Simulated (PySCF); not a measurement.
PySCF input file for BO, SMILES [B]=O, multiplicity 2, r2SCAN/def2-TZVPD. Coordinates come from a B3LYP-D3(BJ)/def2-TZVPD optimisation.

```python
import numpy as np
from pyscf import gto, scf, dft, lo
from pyscf.data import radii
from pyscf.prop.polarizability import uks as pol

mol = gto.M(
    atom='''
    B     0.00000000    0.00000000   -0.73986543
    O     0.00000000    0.00000000    0.46241590
    ''',
    basis='def2-TZVPD',
    charge=0,
    spin=1,
    max_memory=1600,
    verbose=4,
)
mf = dft.UKS(mol, xc='r2scan').density_fit(auxbasis='def2-universal-jkfit')
mf.grids.level = 4
mf.conv_tol = 1e-10
mf.max_cycle = 100
mf.kernel()
fine, coarse = mf.grids, dft.Grids(mol).set(level=1).build(with_non0tab=True)
for _ in range(3):  # follow internal instabilities
    mf.grids = coarse
    mo, _, stable, _ = mf.stability(return_status=True, nroots=4)
    mf.grids = fine
    if stable:
        break
    mf.kernel(mf.make_rdm1(mo, mf.mo_occ))
mf.analyze()

# [left out here: the lines that compute and print the populations, bond orders and multipoles]
```

It prints:

```
PySCF version 2.14.0

[INPUT] verbose = 4
[INPUT] num. atoms = 2
[INPUT] num. electrons = 13
[INPUT] charge = 0
[INPUT] spin (= nelec alpha-beta = 2S) = 1
[INPUT] symmetry False subgroup None
[INPUT] Mole.unit = angstrom
[INPUT] Symbol           X                Y                Z      unit          X                Y                Z       unit  Magmom
[INPUT]  1 B      0.000000000000   0.000000000000  -0.739865430000 AA    0.000000000000   0.000000000000  -1.398143031734 Bohr   0.0
[INPUT]  2 O      0.000000000000   0.000000000000   0.462415900000 AA    0.000000000000   0.000000000000   0.873839406644 Bohr   0.0

nuclear repulsion = 17.6057698881509
number of shells = 27
number of NR pGTOs = 107
number of NR cGTOs = 77
basis = def2-TZVPD
ecp = {}


[settings echo left out]
init E= -100.121117096525
  alpha nocc = 7  HOMO = -0.256628210041619  LUMO = -0.0459636475155289
  beta  nocc = 6  HOMO = -0.475120008944387  LUMO = -0.256628210041608

WARN: HOMO -0.256628210041619 >= LUMO -0.256628210041608

cycle= 1 E= -99.8361064997476  delta_E= 0.285  |g|= 0.661  |ddm|= 0.979
  alpha nocc = 7  HOMO = -0.139003942915224  LUMO = -0.0147075891987818
  beta  nocc = 6  HOMO = -0.192750185231743  LUMO = -0.124092739663091
  HOMO = -0.139003942915  LUMO = -0.124092739663  gap/eV = 0.40575
cycle= 2 E= -97.1886440148191  delta_E= 2.65  |g|= 2.24  |ddm|= 1.25
  alpha nocc = 7  HOMO = -0.289543468892404  LUMO = 0.0115526193650278
  beta  nocc = 6  HOMO = -0.352745997084962  LUMO = -0.164133519890029
  HOMO = -0.289543468892  LUMO = -0.16413351989  gap/eV = 3.41258
cycle= 3 E= -100.005009294885  delta_E= -2.82  |g|= 0.128  |ddm|=  1.1
  alpha nocc = 7  HOMO = -0.334932716059097  LUMO = -0.00210223068648727
  beta  nocc = 6  HOMO = -0.351952673470957  LUMO = -0.190176861221744
  HOMO = -0.334932716059  LUMO = -0.190176861222  gap/eV = 3.93901
cycle= 4 E= -100.015178101606  delta_E= -0.0102  |g|= 0.0377  |ddm|= 0.152
  alpha nocc = 7  HOMO = -0.324414962477029  LUMO = 0.00676940109130045
  beta  nocc = 6  HOMO = -0.34376735830495  LUMO = -0.176149496051526
  HOMO = -0.324414962477  LUMO = -0.176149496052  gap/eV = 4.03451
cycle= 5 E= -100.015879597618  delta_E= -0.000701  |g|= 0.00656  |ddm|= 0.0383
  alpha nocc = 7  HOMO = -0.325018065674655  LUMO = 0.00653146612053112
  beta  nocc = 6  HOMO = -0.346246632486  LUMO = -0.175462127041637
  HOMO = -0.325018065675  LUMO = -0.175462127042  gap/eV = 4.06962
cycle= 6 E= -100.015906952276  delta_E= -2.74e-05  |g|= 0.00148  |ddm|= 0.00749
  alpha nocc = 7  HOMO = -0.325015112331617  LUMO = 0.00677348999315676
  beta  nocc = 6  HOMO = -0.346333350733531  LUMO = -0.175040495477596
  HOMO = -0.325015112332  LUMO = -0.175040495478  gap/eV = 4.08102
cycle= 7 E= -100.015911661462  delta_E= -4.71e-06  |g|= 0.000672  |ddm|= 0.0035
  alpha nocc = 7  HOMO = -0.324923364104016  LUMO = 0.00699974898096907
  beta  nocc = 6  HOMO = -0.346384845956763  LUMO = -0.174712439006548
  HOMO = -0.324923364104  LUMO = -0.174712439007  gap/eV = 4.08745
cycle= 8 E= -100.015913018637  delta_E= -1.36e-06  |g|= 0.000183  |ddm|= 0.00214
  alpha nocc = 7  HOMO = -0.324964324029182  LUMO = 0.00701153021538751
  beta  nocc = 6  HOMO = -0.346467861560121  LUMO = -0.17469397359552
  HOMO = -0.324964324029  LUMO = -0.174693973596  gap/eV = 4.08906
cycle= 9 E= -100.015913103358  delta_E= -8.47e-08  |g|= 4.89e-05  |ddm|= 0.000678
  alpha nocc = 7  HOMO = -0.324957787791284  LUMO = 0.00702184269629829
  beta  nocc = 6  HOMO = -0.346472874858642  LUMO = -0.174676761163774
  HOMO = -0.324957787791  LUMO = -0.174676761164  gap/eV = 4.08936
cycle= 10 E= -100.015913105247  delta_E= -1.89e-09  |g|= 1.42e-05  |ddm|= 8.99e-05
  alpha nocc = 7  HOMO = -0.324957817282783  LUMO = 0.00702194542837932
  beta  nocc = 6  HOMO = -0.34647522927106  LUMO = -0.174676071195986
  HOMO = -0.324957817283  LUMO = -0.174676071196  gap/eV = 4.08937
cycle= 11 E= -100.015913105341  delta_E= -9.4e-11  |g|= 5.33e-07  |ddm|= 1.29e-05
  alpha nocc = 7  HOMO = -0.324957792025295  LUMO = 0.00702194437869814
  beta  nocc = 6  HOMO = -0.346475064990443  LUMO = -0.174676117643671
  HOMO = -0.324957792025  LUMO = -0.174676117644  gap/eV = 4.08937
Extra cycle  E= -100.01591310534  delta_E= 3.55e-13  |g|= 1.13e-06  |ddm|= 1.42e-06
converged SCF energy = -100.01591310534  <S^2> = 0.76647162  2S+1 = 2.0164043
tot grids = 10360
uhf_internal: lowest eigs of H = [0.26129499 0.26131211 0.31769835 0.41030227]
<class 'pyscf.df.df_jk.DFUKS'> wavefunction is stable in the internal stability analysis
**** SCF Summaries ****
Total Energy =                        -100.015913105340175
Nuclear Repulsion Energy =              17.605769888150888
One-electron Energy =                 -171.251843801716177
Two-electron Energy =                   53.630160808225114
Two-electron Coulomb Energy =           66.187685993765967
DFT Exchange-Correlation Energy =      -12.557525185540850
HOMO-LUMO gap [eV] =                     4.089372653330315
**** MO energy ****
[...]
MO #64  energy= 5.24875655109966   | 5.2307344008971    occ= 0 | 0
MO #65  energy= 5.24875655109971   | 5.23073440089715   occ= 0 | 0
MO #66  energy= 5.49899962529236   | 5.49564270209065   occ= 0 | 0
MO #67  energy= 5.49900138904653   | 5.49564550972912   occ= 0 | 0
MO #68  energy= 5.80656178568632   | 5.81401571171536   occ= 0 | 0
MO #69  energy= 5.80656178568636   | 5.81401571171541   occ= 0 | 0
MO #70  energy= 6.09135008688862   | 6.09858952109051   occ= 0 | 0
MO #71  energy= 6.525476772147     | 6.50602667247873   occ= 0 | 0
MO #72  energy= 6.52548091548981   | 6.50603218426543   occ= 0 | 0
MO #73  energy= 6.87162206143151   | 6.87249341820436   occ= 0 | 0
MO #74  energy= 6.87162206143155   | 6.87249341820438   occ= 0 | 0
MO #75  energy= 7.17507413069918   | 7.18242063224566   occ= 0 | 0
MO #76  energy= 13.9892945942691   | 13.9831124039599   occ= 0 | 0
MO #77  energy= 43.8778707728637   | 43.8774763983185   occ= 0 | 0

To work with the spin densities directly, `use mulliken_meta_spin()` only printing them here.

 ** Mulliken spin pop alpha/beta on meta-lowdin orthogonal AOs **
 ** Mulliken Spin Density (per AO)  **
spin_pop of  0 B 1s        0.00016
spin_pop of  0 B 2s        0.58587
spin_pop of  0 B 3s        0.00254
spin_pop of  0 B 4s        0.00001
spin_pop of  0 B 5s        0.00003
spin_pop of  0 B 6s        0.00001
spin_pop of  0 B 2px       0.07455
spin_pop of  0 B 2py       0.07455
spin_pop of  0 B 2pz       0.36993
spin_pop of  0 B 3px       0.00031
spin_pop of  0 B 3py       0.00031
spin_pop of  0 B 3pz       0.00185
spin_pop of  0 B 4px      -0.00002
spin_pop of  0 B 4py      -0.00002
spin_pop of  0 B 4pz       0.00033
spin_pop of  0 B 3dxy      0.00000
spin_pop of  0 B 3dyz     -0.00151
spin_pop of  0 B 3dz^2     0.00004
spin_pop of  0 B 3dxz     -0.00151
spin_pop of  0 B 3dx2-y2   -0.00000
spin_pop of  0 B 4dxy      0.00000
spin_pop of  0 B 4dyz     -0.00005
spin_pop of  0 B 4dz^2     0.00007
spin_pop of  0 B 4dxz     -0.00005
spin_pop of  0 B 4dx2-y2   -0.00000
spin_pop of  0 B 5dxy      0.00000
spin_pop of  0 B 5dyz      0.00000
spin_pop of  0 B 5dz^2     0.00001
spin_pop of  0 B 5dxz      0.00000
spin_pop of  0 B 5dx2-y2   -0.00000
spin_pop of  0 B 4f-3     -0.00000
spin_pop of  0 B 4f-2      0.00000
spin_pop of  0 B 4f-1      0.00008
spin_pop of  0 B 4f+0      0.00031
spin_pop of  0 B 4f+1      0.00008
spin_pop of  0 B 4f+2     -0.00000
spin_pop of  0 B 4f+3     -0.00000
spin_pop of  1 O 1s        0.00000
spin_pop of  1 O 2s       -0.00354
spin_pop of  1 O 3s        0.00118
spin_pop of  1 O 4s        0.00052
spin_pop of  1 O 5s        0.00018
spin_pop of  1 O 6s        0.00002
spin_pop of  1 O 2px      -0.07327
spin_pop of  1 O 2py      -0.07327
spin_pop of  1 O 2pz       0.03813
spin_pop of  1 O 3px       0.00034
spin_pop of  1 O 3py       0.00034
spin_pop of  1 O 3pz       0.00018
spin_pop of  1 O 4px      -0.00005
spin_pop of  1 O 4py      -0.00005
spin_pop of  1 O 4pz       0.00004
spin_pop of  1 O 5px      -0.00001
spin_pop of  1 O 5py      -0.00001
spin_pop of  1 O 5pz       0.00001
spin_pop of  1 O 3dxy      0.00000
spin_pop of  1 O 3dyz     -0.00031
spin_pop of  1 O 3dz^2     0.00153
spin_pop of  1 O 3dxz     -0.00031
spin_pop of  1 O 3dx2-y2   -0.00000
spin_pop of  1 O 4dxy     -0.00000
spin_pop of  1 O 4dyz     -0.00003
spin_pop of  1 O 4dz^2     0.00034
spin_pop of  1 O 4dxz     -0.00003
spin_pop of  1 O 4dx2-y2   -0.00000
spin_pop of  1 O 5dxy      0.00000
spin_pop of  1 O 5dyz     -0.00003
spin_pop of  1 O 5dz^2     0.00002
spin_pop of  1 O 5dxz     -0.00003
spin_pop of  1 O 5dx2-y2   -0.00000
spin_pop of  1 O 4f-3      0.00000
spin_pop of  1 O 4f-2     -0.00000
spin_pop of  1 O 4f-1      0.00000
spin_pop of  1 O 4f+0      0.00021
spin_pop of  1 O 4f+1      0.00000
spin_pop of  1 O 4f+2     -0.00000
spin_pop of  1 O 4f+3      0.00000
 ** Mulliken Spin Density (per atom)  **
spin density of  0 B =      1.10788
spin density of  1 O =     -0.10788
 ** Mulliken pop alpha/beta on meta-lowdin orthogonal AOs **
 ** Mulliken pop       alpha | beta **
pop of  0 B 1s        0.99992 | 0.99976
pop of  0 B 2s        0.76916 | 0.18329
pop of  0 B 3s        0.00470 | 0.00217
pop of  0 B 4s        0.00005 | 0.00004
pop of  0 B 5s        0.00023 | 0.00020
pop of  0 B 6s        0.00002 | 0.00000
pop of  0 B 2px       0.28072 | 0.20617
pop of  0 B 2py       0.28072 | 0.20617
pop of  0 B 2pz       0.51568 | 0.14575
pop of  0 B 3px       0.00342 | 0.00310
pop of  0 B 3py       0.00342 | 0.00310
pop of  0 B 3pz       0.00825 | 0.00639
pop of  0 B 4px       0.00000 | 0.00002
pop of  0 B 4py       0.00000 | 0.00002
pop of  0 B 4pz       0.00200 | 0.00167
pop of  0 B 3dxy      0.00000 | 0.00000
pop of  0 B 3dyz      0.00079 | 0.00230
pop of  0 B 3dz^2     0.00063 | 0.00059
pop of  0 B 3dxz      0.00079 | 0.00230
pop of  0 B 3dx2-y2    0.00000 | 0.00000
pop of  0 B 4dxy      0.00000 | 0.00000
pop of  0 B 4dyz      0.00018 | 0.00023
pop of  0 B 4dz^2     0.00007 | 0.00000
pop of  0 B 4dxz      0.00018 | 0.00023
pop of  0 B 4dx2-y2    0.00000 | 0.00000
pop of  0 B 5dxy      0.00000 | 0.00000
pop of  0 B 5dyz      0.00001 | 0.00001
pop of  0 B 5dz^2     0.00011 | 0.00010
pop of  0 B 5dxz      0.00001 | 0.00001
pop of  0 B 5dx2-y2    0.00000 | 0.00000
pop of  0 B 4f-3      0.00000 | 0.00000
pop of  0 B 4f-2      0.00000 | 0.00000
pop of  0 B 4f-1      0.00009 | 0.00001
pop of  0 B 4f+0      0.00053 | 0.00023
pop of  0 B 4f+1      0.00009 | 0.00001
pop of  0 B 4f+2      0.00000 | 0.00000
pop of  0 B 4f+3      0.00000 | 0.00000
pop of  1 O 1s        0.99998 | 0.99997
pop of  1 O 2s        0.81896 | 0.82250
pop of  1 O 3s        0.00345 | 0.00227
pop of  1 O 4s        0.00092 | 0.00040
pop of  1 O 5s        0.00019 | 0.00001
pop of  1 O 6s        0.00003 | 0.00001
pop of  1 O 2px       0.71185 | 0.78512
pop of  1 O 2py       0.71185 | 0.78512
pop of  1 O 2pz       0.86623 | 0.82810
pop of  1 O 3px       0.00072 | 0.00037
pop of  1 O 3py       0.00072 | 0.00037
pop of  1 O 3pz       0.00026 | 0.00008
pop of  1 O 4px       0.00035 | 0.00040
pop of  1 O 4py       0.00035 | 0.00040
pop of  1 O 4pz       0.00007 | 0.00003
pop of  1 O 5px       0.00007 | 0.00008
pop of  1 O 5py       0.00007 | 0.00008
pop of  1 O 5pz       0.00015 | 0.00013
pop of  1 O 3dxy      0.00000 | 0.00000
pop of  1 O 3dyz      0.00147 | 0.00178
pop of  1 O 3dz^2     0.00660 | 0.00506
pop of  1 O 3dxz      0.00147 | 0.00178
pop of  1 O 3dx2-y2    0.00000 | 0.00000
pop of  1 O 4dxy      0.00000 | 0.00000
pop of  1 O 4dyz      0.00001 | 0.00003
pop of  1 O 4dz^2     0.00117 | 0.00083
pop of  1 O 4dxz      0.00001 | 0.00003
pop of  1 O 4dx2-y2    0.00000 | 0.00000
pop of  1 O 5dxy      0.00000 | 0.00000
pop of  1 O 5dyz      0.00020 | 0.00023
pop of  1 O 5dz^2     0.00004 | 0.00002
pop of  1 O 5dxz      0.00020 | 0.00023
pop of  1 O 5dx2-y2    0.00000 | 0.00000
pop of  1 O 4f-3      0.00000 | 0.00000
pop of  1 O 4f-2      0.00000 | 0.00000
pop of  1 O 4f-1      0.00013 | 0.00013
pop of  1 O 4f+0      0.00060 | 0.00040
pop of  1 O 4f+1      0.00013 | 0.00013
pop of  1 O 4f+2      0.00000 | 0.00000
pop of  1 O 4f+3      0.00000 | 0.00000
In total             7.00000 | 6.00000
 [note: PySCF takes these on meta-Lowdin orbitals]
 ** Mulliken atomic charges   ( Nelec_alpha | Nelec_beta ) **
charge of  0B =      0.36436  (     2.87176      1.76388 )
charge of  1O =     -0.36436  (     4.12824      4.23612 )
Dipole moment(X, Y, Z, Debye): -0.00000,  0.00000, -2.33402
Mulliken charges [ 0.2272 -0.2272] spin [ 1.0182 -0.0182]
lowdin charges [-0.0013  0.0013] spin [0.8732 0.1268]
meta_lowdin charges [ 0.3644 -0.3644] spin [ 1.1079 -0.1079]
bond order B1-O2: Mayer 2.549, Wiberg (Lowdin) 3.445
dipole / D [-0.     0.    -2.334] traceless quadrupole (Buckingham) / D A [[-0.0831  0.     -0.    ]
 [ 0.     -0.0831 -0.    ]
 [-0.     -0.      0.1662]]
ESP charges [ 0.4073 -0.4073]
Isotropic polarizability 17.0094364362
Polarizability anisotropy 3.53647245333
```

The run converged.

Cost: roughly 40 core-seconds.
